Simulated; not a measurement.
Ag+, 46 electrons, occupied as [Ar] 3d10 4s2 4p5 4d10 5p1 (not the ground configuration). All-electron calculation, scalar-relativistic Kohn-Sham, PBEsol, spin-polarised, spherical densities, finite nucleus; open shells are filled with parallel spins first (spin-orbit coupling, left out, can overturn this in heavy ions); Fermi nuclear charge, rms radius 4.5454 fm. Program: a radial shooting solver on a logarithmic mesh with Libxc functionals.

Normalised radial functions P(r) = r R(r), r in bohr:

| r | 4s up | 5p up | 5p down |
|---|---|---|---|
| 0.002577 | 0.1055 | 0.0011 | 0.0011 |
| 0.003464 | 0.1331 | 0.0018 | 0.0018 |
| 0.004621 | 0.1643 | 0.0030 | 0.0031 |
| 0.006212 | 0.1993 | 0.0051 | 0.0052 |
| 0.008352 | 0.2340 | 0.0084 | 0.0086 |
| 0.01123 | 0.2618 | 0.0139 | 0.0141 |
| 0.01498 | 0.2719 | 0.0221 | 0.0225 |
| 0.02014 | 0.2498 | 0.0345 | 0.0352 |
| 0.02707 | 0.1774 | 0.0516 | 0.0527 |
| 0.03611 | 0.0466 | 0.0722 | 0.0736 |
| 0.04855 | -0.1427 | 0.0933 | 0.0952 |
| 0.06527 | -0.3405 | 0.1054 | 0.1074 |
| 0.08705 | -0.4473 | 0.0944 | 0.0962 |
| 0.117 | -0.3497 | 0.0457 | 0.0466 |
| 0.1574 | 0.0070 | -0.0401 | -0.0409 |
| 0.2116 | 0.4721 | -0.1294 | -0.1320 |
| 0.2822 | 0.6864 | -0.1570 | -0.1600 |
| 0.3794 | 0.3541 | -0.0710 | -0.0723 |
| 0.5101 | -0.4299 | 0.1050 | 0.1073 |
| 0.6803 | -1.0932 | 0.2435 | 0.2482 |
| 0.9146 | -1.1879 | 0.2151 | 0.2194 |
| 1.23 | -0.7749 | -0.0080 | -0.0074 |
| 1.64 | -0.3282 | -0.3013 | -0.3057 |
| 2.205 | -0.0829 | -0.5348 | -0.5397 |
| 2.965 | -0.0115 | -0.6022 | -0.6025 |
| 3.986 | -0.0007 | -0.4862 | -0.4845 |
| 5.316 | 0.0000 | -0.2790 | -0.2748 |
| 7.148 | 0.0000 | -0.1051 | -0.1029 |
| 9.61 | 0.0000 | -0.0228 | -0.0239 |

4s up: eigenvalue -111.21 eV, 3 radial nodes at r = 0.0391, 0.157, 0.438 bohr, <r> = 0.906 bohr, 90 % of the charge inside 1.32 bohr. 5p up: eigenvalue -8.519 eV, 3 radial nodes at r = 0.139, 0.432, 1.22 bohr, <r> = 3.37 bohr, 90 % of the charge inside 5.02 bohr. 5p down (empty): eigenvalue -7.481 eV, 3 radial nodes at r = 0.139, 0.431, 1.22 bohr, <r> = 3.35 bohr, 90 % of the charge inside 4.99 bohr.

The run behind this needed 0.2 s of wall time on one thread (processor not recorded).
